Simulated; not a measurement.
C₁₀. The state is a singlet with charge 0. Geometry PBE-D4/def2-SVP; atoms count from 1.

| atom | x (Å) | y (Å) | z (Å) |
| --- | --- | --- | --- |
| C1 | -1.076 | 0.242 | -1.278 |
| C2 | -0.221 | 1.457 | -0.831 |
| C3 | 0.303 | 0.341 | -1.492 |
| C4 | 1.589 | -1.016 | -0.285 |
| C5 | -0.790 | -0.151 | 1.901 |
| C6 | 1.342 | -1.319 | 0.994 |
| C7 | -1.369 | 0.594 | 1.011 |
| C8 | 1.439 | -0.478 | -1.446 |
| C9 | -1.539 | 1.161 | -0.201 |
| C10 | 0.321 | -0.832 | 1.625 |

The restricted singlet is unstable towards broken spin symmetry in Hartree–Fock (as tested in another run); at PBE0-D4/def2-TZVP this wasn't settled. Another isomer (singlet) lies 4.16 eV lower at PBE0-D4/def2-TZVP; other spin states weren't run for this one.

Question: Estimate the Mulliken populations from the PBE0/def2-TZVP orbitals of the program.

Answer: 
| atom | charge (e) |
| --- | --- |
| C1 | -0.02 |
| C2 | -0.02 |
| C3 | 0.09 |
| C4 | 0.11 |
| C5 | -0.06 |
| C6 | -0.06 |
| C7 | 0.01 |
| C8 | -0.13 |
| C9 | 0.00 |
| C10 | 0.08 |
Mulliken values depend strongly on the basis.

Question: And the Mayer bond orders between heavy atoms (over 0.3)?

Answer: C1–C2 0.91 (1.55 Å); C1–C3 1.25 (1.40 Å); C1–C9 0.84 (1.49 Å); C2–C3 1.25 (1.40 Å); C2–C9 0.84 (1.49 Å); C3–C8 1.21 (1.40 Å); C4–C6 1.52 (1.34 Å); C4–C8 1.99 (1.29 Å); C5–C7 1.94 (1.30 Å); C5–C10 1.52 (1.33 Å); C6–C10 1.91 (1.30 Å); C7–C9 1.58 (1.35 Å).
